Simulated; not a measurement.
**Nudged elastic band run: AlFGeH$_{6}$O$_{3}$**

The input (input.yaml):

```yaml
crystal:
  periodic: [false, false, false]
  atoms:
    - { symbol: Ge, position_ang: [0.383139, -0.297811, 0.089655] }
    - { symbol: F, position_ang: [0.437997, -1.87763, 0.942702] }
    - { symbol: H, position_ang: [1.203516, -0.577964, -1.179937] }
    - { symbol: O, position_ang: [0.370083, 1.733059, -0.22549] }
    - { symbol: H, position_ang: [-0.566233, 1.976684, -0.364464] }
    - { symbol: O, position_ang: [-1.400576, -0.128149, 0.084412] }
    - { symbol: H, position_ang: [-1.783638, -0.966863, 0.40888] }
    - { symbol: O, position_ang: [1.376821, 0.438912, 1.550428] }
    - { symbol: Al, position_ang: [1.230373, 2.321029, 1.322246] }
    - { symbol: H, position_ang: [0.198729, 2.953366, 2.371091] }
    - { symbol: H, position_ang: [2.672014, 2.931021, 1.017811] }
    - { symbol: H, position_ang: [1.595577, -0.205553, 2.247768] }
basis:
  gaussian: { orbitals: def2-SVP }
hamiltonian:
  xc: pbe
  dispersion: d4
neb:
  order_check: false
  images: 7
  f_tol: 0.05
  max_iterations: 60
  final_atoms:
    - { symbol: Ge, position_ang: [0.3604753, -0.63843391, 0.19558528] }
    - { symbol: F, position_ang: [1.37550789, 2.45678764, 0.49110493] }
    - { symbol: H, position_ang: [0.55258069, -1.8762449, -0.68540654] }
    - { symbol: O, position_ang: [0.45683629, 0.88652923, -1.07452696] }
    - { symbol: H, position_ang: [-0.45155467, 1.19773092, -1.27354406] }
    - { symbol: O, position_ang: [-1.3245395, -0.46837718, 0.72506673] }
    - { symbol: H, position_ang: [-1.3154278, 0.16464251, 1.4843786] }
    - { symbol: O, position_ang: [1.56955345, -0.14411039, 1.31927155] }
    - { symbol: Al, position_ang: [1.32377291, 1.52015957, 2.04989409] }
    - { symbol: H, position_ang: [-0.25469637, 1.56501518, 2.47681221] }
    - { symbol: H, position_ang: [2.50209424, 1.96361267, 3.02418627] }
    - { symbol: H, position_ang: [0.92319958, 1.67278965, -0.4677201] }
  initial_path:
    images:
      - { positions_ang: [[0.383139, -0.297811, 0.089655], [0.437997, -1.87763, 0.942702], [1.203516, -0.577964, -1.179937], [0.370083, 1.733059, -0.22549], [-0.566233, 1.976684, -0.364464], [-1.400576, -0.128149, 0.084412], [-1.783638, -0.966863, 0.40888], [1.376821, 0.438912, 1.550428], [1.230373, 2.321029, 1.322246], [0.198729, 2.953366, 2.371091], [2.672014, 2.931021, 1.017811], [1.595577, -0.205553, 2.247768]] }
      - { positions_ang: [[0.27364578, -0.21444116, 0.06855158], [0.28831859, -1.37234389, 1.21442835], [1.25701871, -0.48113514, -0.99078472], [0.11554905, 1.68644705, -0.3434477], [-0.82859712, 1.84173983, -0.51462471], [-1.31270456, -0.42386209, -0.07820607], [-1.73862992, -1.1423496, 0.35629694], [1.26488601, 0.7666809, 1.317794], [1.49332303, 2.18872152, 1.43559807], [0.88302399, 2.33018921, 2.34327189], [2.70761183, 2.98816761, 1.33946226], [1.31435659, 0.13228676, 2.11676211]] }
      - { positions_ang: [[0.16415257, -0.13107132, 0.04744816], [0.13864018, -0.86705778, 1.4861547], [1.31052143, -0.38430627, -0.80163245], [-0.13898489, 1.6398351, -0.46140541], [-1.09096124, 1.70679566, -0.66478541], [-1.22483311, -0.71957518, -0.24082413], [-1.69362184, -1.31783619, 0.30371388], [1.15295101, 1.0944498, 1.08516], [1.75627307, 2.05641404, 1.54895013], [1.56731899, 1.70701242, 2.31545277], [2.74320966, 3.04531421, 1.66111353], [1.03313618, 0.47012652, 1.98575623]] }
      - { positions_ang: [[0.05465935, -0.04770149, 0.02634474], [-0.01103823, -0.36177167, 1.75788105], [1.36402414, -0.28747741, -0.61248017], [-0.39351884, 1.59322315, -0.57936311], [-1.35332537, 1.57185149, -0.81494612], [-1.13696167, -1.01528827, -0.4034422], [-1.64861377, -1.49332279, 0.25113082], [1.04101602, 1.4222187, 0.852526], [2.0192231, 1.92410656, 1.6623022], [2.25161398, 1.08383563, 2.28763366], [2.77880749, 3.10246082, 1.98276479], [0.75191577, 0.80796628, 1.85475034]] }
      - { positions_ang: [[-0.05483386, 0.03566835, 0.00524132], [-0.16071664, 0.14351444, 2.0296074], [1.41752686, -0.19064855, -0.42332789], [-0.64805278, 1.54661121, -0.69732081], [-1.61568949, 1.43690732, -0.96510683], [-1.04909023, -1.31100136, -0.56606027], [-1.60360569, -1.66880938, 0.19854776], [0.92908102, 1.7499876, 0.619892], [2.28217314, 1.79179907, 1.77565427], [2.93590898, 0.46065884, 2.25981454], [2.81440532, 3.15960742, 2.30441606], [0.47069536, 1.14580604, 1.72374446]] }
      - { positions_ang: [[0.04899343, -0.13285721, 0.05282731], [0.2233395, 0.72183274, 1.64498178], [1.20129032, -0.61204763, -0.48884755], [-0.37183051, 1.38159071, -0.79162235], [-1.32465578, 1.37711322, -1.04221614], [-1.11795255, -1.10034532, -0.24327852], [-1.53156122, -1.21044641, 0.52000547], [1.08919913, 1.2764631, 0.79473689], [2.04257308, 1.7238892, 1.84421422], [2.13825764, 0.73674792, 2.31406396], [2.73632755, 2.86060873, 2.48435861], [0.58382142, 1.27755194, 1.17587832]] }
      - { positions_ang: [[0.15282072, -0.30138278, 0.1004133], [0.60739563, 1.30015104, 1.26035617], [0.98505377, -1.03344672, -0.55436722], [-0.09560825, 1.21657022, -0.88592389], [-1.03362208, 1.31731912, -1.11932544], [-1.18681487, -0.88968927, 0.07950323], [-1.45951674, -0.75208344, 0.84146318], [1.24931724, 0.8029386, 0.96958177], [1.80297302, 1.65597932, 1.91277418], [1.3406063, 1.01283701, 2.36831338], [2.65824978, 2.56161004, 2.66430116], [0.69694747, 1.40929785, 0.62801218]] }
      - { positions_ang: [[0.25664801, -0.46990834, 0.14799929], [0.99145176, 1.87846934, 0.87573055], [0.76881723, -1.45484581, -0.61988688], [0.18061402, 1.05154972, -0.98022542], [-0.74258838, 1.25752502, -1.19643475], [-1.25567718, -0.67903323, 0.40228498], [-1.38747227, -0.29372046, 1.16292089], [1.40943535, 0.32941411, 1.14442666], [1.56337297, 1.58806945, 1.98133414], [0.54295497, 1.2889261, 2.4225628], [2.58017201, 2.26261135, 2.84424372], [0.81007353, 1.54104375, 0.08014604]] }
      - { positions_ang: [[0.3604753, -0.63843391, 0.19558528], [1.37550789, 2.45678764, 0.49110493], [0.55258069, -1.8762449, -0.68540654], [0.45683629, 0.88652923, -1.07452696], [-0.45155467, 1.19773092, -1.27354406], [-1.3245395, -0.46837718, 0.72506673], [-1.3154278, 0.16464251, 1.4843786], [1.56955345, -0.14411039, 1.31927155], [1.32377291, 1.52015957, 2.04989409], [-0.25469637, 1.56501518, 2.47681221], [2.50209424, 1.96361267, 3.02418627], [0.92319958, 1.67278965, -0.4677201]] }
```

Run as:

```bash
$ dft run input.yaml --threads 4 --pin off --max-ram 5120MiB --backend cpu --events-out ev --progress --plain --runs-dir out
```

Output, in part (warnings, iteration lines):

```
NEB end point (image 0): max|allowed force component| = 2.129e-2 eV/Å (the criterion of neb.relax_end_points is 1.000e-2)
NEB end point (image 8): max|allowed force component| = 1.875e-2 eV/Å (the criterion of neb.relax_end_points is 1.000e-2)
NEB iter   1: max|band force component| = 1.326e2 eV/Å  barrier→ = 77.0667 eV  barrier← = 76.8972 eV  Δτ_max = 0.1982 Å  (356 SCF iters)
NEB iter   2: max|band force component| = 3.180e1 eV/Å  barrier→ = 33.9893 eV  barrier← = 33.8198 eV  Δτ_max = 0.2000 Å  (310 SCF iters)
NEB iter   3: max|band force component| = 2.434e1 eV/Å  barrier→ = 23.2848 eV  barrier← = 23.1153 eV  Δτ_max = 0.1988 Å  (251 SCF iters)
NEB iter   4: max|band force component| = 1.660e1 eV/Å  barrier→ = 14.2855 eV  barrier← = 14.1160 eV  Δτ_max = 0.2000 Å  (258 SCF iters)
NEB iter   5: max|band force component| = 8.551e0 eV/Å  barrier→ = 8.9548 eV  barrier← = 8.7853 eV  Δτ_max = 0.1983 Å  (230 SCF iters)
NEB iter   6: max|band force component| = 5.715e0 eV/Å  barrier→ = 6.7363 eV  barrier← = 6.5668 eV  Δτ_max = 0.2000 Å  (221 SCF iters)
NEB iter   7: max|band force component| = 3.194e0 eV/Å  barrier→ = 4.2111 eV  barrier← = 4.0416 eV  Δτ_max = 0.2000 Å  (226 SCF iters)
NEB iter   8: max|band force component| = 2.973e0 eV/Å  barrier→ = 2.9329 eV  barrier← = 2.7634 eV  Δτ_max = 0.2000 Å  (227 SCF iters)
NEB iter   9: max|band force component| = 1.247e0 eV/Å  barrier→ = 2.7313 eV  barrier← = 2.5618 eV  Δτ_max = 0.1992 Å  (222 SCF iters)
NEB iter  10: max|band force component| = 7.992e-1 eV/Å  barrier→ = 2.6604 eV  barrier← = 2.4910 eV  Δτ_max = 0.1992 Å  (215 SCF iters)
NEB iter  11: max|band force component| = 7.105e-1 eV/Å  barrier→ = 2.6087 eV  barrier← = 2.4392 eV  CI = image 6  Δτ_max = 0.2000 Å  (206 SCF iters)
NEB iter  12: max|band force component| = 1.212e0 eV/Å  barrier→ = 3.1384 eV  barrier← = 2.9689 eV  CI = image 6  Δτ_max = 0.1010 Å  (223 SCF iters)
NEB iter  13: max|band force component| = 1.079e0 eV/Å  barrier→ = 3.3767 eV  barrier← = 3.2072 eV  CI = image 6  Δτ_max = 0.1004 Å  (206 SCF iters)
NEB iter  14: max|band force component| = 9.549e-1 eV/Å  barrier→ = 3.4764 eV  barrier← = 3.3069 eV  CI = image 6  Δτ_max = 0.2000 Å  (206 SCF iters)
NEB iter  15: max|band force component| = 8.975e-1 eV/Å  barrier→ = 3.4430 eV  barrier← = 3.2735 eV  CI = image 6  Δτ_max = 0.2000 Å  (227 SCF iters)
NEB iter  16: max|band force component| = 1.414e0 eV/Å  barrier→ = 3.4066 eV  barrier← = 3.2371 eV  CI = image 6  Δτ_max = 0.2000 Å  (220 SCF iters)
NEB iter  17: max|band force component| = 2.038e0 eV/Å  barrier→ = 3.2878 eV  barrier← = 3.1183 eV  CI = image 6  Δτ_max = 0.2000 Å  (210 SCF iters)
NEB iter  18: max|band force component| = 2.339e0 eV/Å  barrier→ = 3.1250 eV  barrier← = 2.9555 eV  CI = image 6  Δτ_max = 0.2000 Å  (216 SCF iters)
NEB iter  19: max|band force component| = 1.401e0 eV/Å  barrier→ = 2.6917 eV  barrier← = 2.5222 eV  CI = image 6  Δτ_max = 0.1003 Å  (220 SCF iters)
NEB iter  20: max|band force component| = 9.920e-1 eV/Å  barrier→ = 2.6079 eV  barrier← = 2.4384 eV  CI = image 6  Δτ_max = 0.2000 Å  (211 SCF iters)
NEB iter  21: max|band force component| = 6.845e-1 eV/Å  barrier→ = 2.4190 eV  barrier← = 2.2495 eV  CI = image 6  Δτ_max = 0.2000 Å  (205 SCF iters)
NEB iter  22: max|band force component| = 5.139e-1 eV/Å  barrier→ = 2.3842 eV  barrier← = 2.2147 eV  CI = image 6  Δτ_max = 0.1999 Å  (206 SCF iters)
NEB iter  23: max|band force component| = 2.938e-1 eV/Å  barrier→ = 2.3440 eV  barrier← = 2.1745 eV  CI = image 6  Δτ_max = 0.2000 Å  (209 SCF iters)
NEB iter  24: max|band force component| = 6.202e-1 eV/Å  barrier→ = 2.3461 eV  barrier← = 2.1766 eV  CI = image 6  Δτ_max = 0.1007 Å  (210 SCF iters)
NEB iter  25: max|band force component| = 7.304e-1 eV/Å  barrier→ = 2.3335 eV  barrier← = 2.1640 eV  CI = image 6  Δτ_max = 0.1004 Å  (206 SCF iters)
NEB iter  26: max|band force component| = 6.938e-1 eV/Å  barrier→ = 2.3249 eV  barrier← = 2.1554 eV  CI = image 6  Δτ_max = 0.2000 Å  (205 SCF iters)
NEB iter  27: max|band force component| = 8.819e-1 eV/Å  barrier→ = 2.3199 eV  barrier← = 2.1504 eV  CI = image 6  Δτ_max = 0.2000 Å  (204 SCF iters)
NEB iter  28: max|band force component| = 1.045e0 eV/Å  barrier→ = 2.3130 eV  barrier← = 2.1435 eV  CI = image 6  Δτ_max = 0.2000 Å  (204 SCF iters)
NEB iter  29: max|band force component| = 1.166e0 eV/Å  barrier→ = 2.3042 eV  barrier← = 2.1347 eV  CI = image 6  Δτ_max = 0.1999 Å  (209 SCF iters)
NEB iter  30: max|band force component| = 1.227e0 eV/Å  barrier→ = 2.2851 eV  barrier← = 2.1156 eV  CI = image 6  Δτ_max = 0.1009 Å  (210 SCF iters)
NEB iter  31: max|band force component| = 1.209e0 eV/Å  barrier→ = 2.2680 eV  barrier← = 2.0985 eV  CI = image 6  Δτ_max = 0.1010 Å  (203 SCF iters)
NEB iter  32: max|band force component| = 6.405e-1 eV/Å  barrier→ = 2.2500 eV  barrier← = 2.0805 eV  CI = image 6  Δτ_max = 0.1009 Å  (207 SCF iters)
NEB iter  33: max|band force component| = 2.604e-1 eV/Å  barrier→ = 2.2301 eV  barrier← = 2.0606 eV  CI = image 6  Δτ_max = 0.2000 Å  (207 SCF iters)
NEB iter  34: max|band force component| = 3.383e-1 eV/Å  barrier→ = 2.1776 eV  barrier← = 2.0081 eV  CI = image 6  Δτ_max = 0.2000 Å  (210 SCF iters)
NEB iter  35: max|band force component| = 4.005e-1 eV/Å  barrier→ = 2.1202 eV  barrier← = 1.9507 eV  CI = image 6  Δτ_max = 0.1976 Å  (204 SCF iters)
NEB iter  36: max|band force component| = 5.864e-1 eV/Å  barrier→ = 2.1018 eV  barrier← = 1.9323 eV  CI = image 6  Δτ_max = 0.1954 Å  (206 SCF iters)
NEB iter  37: max|band force component| = 9.065e-1 eV/Å  barrier→ = 2.2215 eV  barrier← = 2.0520 eV  CI = image 6  Δτ_max = 0.2000 Å  (209 SCF iters)
NEB iter  38: max|band force component| = 1.198e0 eV/Å  barrier→ = 2.4602 eV  barrier← = 2.2907 eV  CI = image 6  Δτ_max = 0.2000 Å  (206 SCF iters)
NEB iter  39: max|band force component| = 1.005e0 eV/Å  barrier→ = 2.5025 eV  barrier← = 2.3330 eV  CI = image 6  Δτ_max = 0.1986 Å  (212 SCF iters)
NEB iter  40: max|band force component| = 9.602e-1 eV/Å  barrier→ = 2.5055 eV  barrier← = 2.3360 eV  CI = image 6  Δτ_max = 0.1578 Å  (206 SCF iters)
NEB iter  41: max|band force component| = 3.518e-1 eV/Å  barrier→ = 2.4057 eV  barrier← = 2.2362 eV  CI = image 6  Δτ_max = 0.1988 Å  (204 SCF iters)
NEB iter  42: max|band force component| = 2.242e-1 eV/Å  barrier→ = 2.3461 eV  barrier← = 2.1766 eV  CI = image 6  Δτ_max = 0.0996 Å  (206 SCF iters)
NEB iter  43: max|band force component| = 2.443e-1 eV/Å  barrier→ = 2.3307 eV  barrier← = 2.1612 eV  CI = image 6  Δτ_max = 0.1006 Å  (207 SCF iters)
NEB iter  44: max|band force component| = 3.227e-1 eV/Å  barrier→ = 2.2878 eV  barrier← = 2.1184 eV  CI = image 6  Δτ_max = 0.0501 Å  (211 SCF iters)
NEB iter  45: max|band force component| = 3.218e-1 eV/Å  barrier→ = 2.2641 eV  barrier← = 2.0946 eV  CI = image 6  Δτ_max = 0.0992 Å  (210 SCF iters)
NEB iter  46: max|band force component| = 2.559e-1 eV/Å  barrier→ = 2.2133 eV  barrier← = 2.0438 eV  CI = image 6  Δτ_max = 0.0990 Å  (206 SCF iters)
NEB iter  47: max|band force component| = 3.313e-1 eV/Å  barrier→ = 2.2075 eV  barrier← = 2.0380 eV  CI = image 6  Δτ_max = 0.0499 Å  (210 SCF iters)
NEB iter  48: max|band force component| = 3.718e-1 eV/Å  barrier→ = 2.2157 eV  barrier← = 2.0462 eV  CI = image 6  Δτ_max = 0.1006 Å  (208 SCF iters)
NEB iter  49: max|band force component| = 3.972e-1 eV/Å  barrier→ = 2.2258 eV  barrier← = 2.0563 eV  CI = image 6  Δτ_max = 0.0500 Å  (208 SCF iters)
NEB iter  50: max|band force component| = 1.772e-1 eV/Å  barrier→ = 2.2195 eV  barrier← = 2.0500 eV  CI = image 6  Δτ_max = 0.1001 Å  (202 SCF iters)
NEB iter  51: max|band force component| = 1.155e-1 eV/Å  barrier→ = 2.2065 eV  barrier← = 2.0370 eV  CI = image 6  Δτ_max = 0.1002 Å  (195 SCF iters)
NEB iter  52: max|band force component| = 1.550e-1 eV/Å  barrier→ = 2.1979 eV  barrier← = 2.0284 eV  CI = image 6  Δτ_max = 0.0501 Å  (208 SCF iters)
NEB iter  53: max|band force component| = 1.863e-1 eV/Å  barrier→ = 2.1978 eV  barrier← = 2.0283 eV  CI = image 6  Δτ_max = 0.1005 Å  (209 SCF iters)
NEB iter  54: max|band force component| = 9.656e-2 eV/Å  barrier→ = 2.1923 eV  barrier← = 2.0228 eV  CI = image 6  Δτ_max = 0.0502 Å  (210 SCF iters)
NEB iter  55: max|band force component| = 1.171e-1 eV/Å  barrier→ = 2.1873 eV  barrier← = 2.0178 eV  CI = image 6  Δτ_max = 0.0503 Å  (211 SCF iters)
NEB iter  56: max|band force component| = 9.977e-2 eV/Å  barrier→ = 2.1827 eV  barrier← = 2.0132 eV  CI = image 6  Δτ_max = 0.0504 Å  (206 SCF iters)
NEB iter  57: max|band force component| = 1.524e-1 eV/Å  barrier→ = 2.1797 eV  barrier← = 2.0102 eV  CI = image 6  Δτ_max = 0.0251 Å  (205 SCF iters)
NEB iter  58: max|band force component| = 9.388e-2 eV/Å  barrier→ = 2.1776 eV  barrier← = 2.0081 eV  CI = image 6  Δτ_max = 0.0251 Å  (210 SCF iters)
NEB iter  59: max|band force component| = 8.362e-2 eV/Å  barrier→ = 2.1756 eV  barrier← = 2.0061 eV  CI = image 6  Δτ_max = 0.0251 Å  (209 SCF iters)
NEB iter  60: max|band force component| = 9.397e-2 eV/Å  barrier→ = 2.1726 eV  barrier← = 2.0032 eV  CI = image 6  Δτ_max = 0.0251 Å  (210 SCF iters)
Error: NEB band did not converge after 60 iterations: max|band force component| = 9.40e-2 eV/Å (threshold 5.0e-2); raise `neb.max_iterations` in a new run, which can start from the last band evaluated (`neb.initial_path`, with `crystal.atoms` and `neb.final_atoms` set to its first and last images), …
```

The run ended unconverged. The band didn't meet its force threshold, so its energies are provisional: the largest band force was still 0.09 eV/Å, and over the last iterations the top stayed at 2.18 eV. Neighbouring images lie up to 3.2 Å apart, so the band is torn or far too coarse. The orbitals stay closed-shell, which can raise the energy where a bond breaks towards radicals; this wasn't checked here.

Final band (atoms are numbered from 1 in the order of the input):

```csv
image,path coordinate (Å),energy (eV),Ge1–F2 (Å),O4–Al9 (Å),O8–H12 (Å)
0,0.00,0.00,1.80,1.87,0.97
1,3.22,1.19,1.79,2.92,0.98
2,6.44,1.46,1.79,4.79,0.98
3,9.66,1.49,1.78,4.86,0.98
4,12.88,1.30,1.80,3.78,0.97
5,16.11,0.30,2.14,4.10,0.98
6,19.33,2.17,1.83,4.12,1.89
7,22.06,0.47,2.90,3.43,2.61
8,24.79,0.17,3.27,3.30,2.63
```

Time of the run: 12 min on 4 threads of Intel(R) Xeon(R) Platinum 8488C (Sapphire Rapids), on a shared host, peak memory 0.23 GiB.
